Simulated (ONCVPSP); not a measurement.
PBEsol ONCV dataset for Ba (Z = 56), scalar-relativistic all-electron reference.

```json
{"Element": "barium (Ba)", "Generator": "ONCVPSP 4.0.1", "Type": "optimised norm-conserving Vanderbilt (ONCV)", "Functional": "PBEsol", "Relativity": "scalar-relativistic", "Frozen core": "[Kr] 4d10", "Valence charge": "10", "Reference configuration": "5s2 5p6 6s2", "Partial waves": "5s+6s: rc 2.85 bohr, ncon 4, nbas 8, qcut 5.4 1/bohr, 2 projectors; 5p: rc 2.20 bohr, ncon 4, nbas 7, qcut 4 1/bohr, 1 projector; d scattering state at 0.08 Ha: rc 2.15 bohr, ncon 4, nbas 8, qcut 5 1/bohr, 3 projectors, debl 3.2 Ha", "Local potential": "polynomial inside 1.75 bohr (lpopt 5, dvloc0 3 Ha)", "Core correction": "Teter function, fcfact 3, rcfact 1.15"}
```

In the d channel the program set the typed energies aside and used 0.050, 3.250, 6.450 Ha.

Calculated quality:

- Cutoffs needed: 8.9 Ha and 27 Ha (the cutoffs (Ha) at which the residual kinetic energy of the hardest occupied pseudo-wave falls to 1 and 0.1 mHa per electron) The cutoffs count occupied waves only; projector 3 of the d channel, the hardest unoccupied one, needs 52 Ha at the loose tolerance.
- Ghost test: no bound ghost flagged; GHOST(+) flagged for s at 103.6 eV
- Largest excitation error: +43 meV (all-electron minus pseudo) for 5s2 5p6 6s0 6p2, out of 4 test configurations
- rms error of d²Exc/dni dnj: 3.73 mHa without and 1.17 mHa with the model core

Generation and tests took about 3.8 s on one core of a shared server CPU.
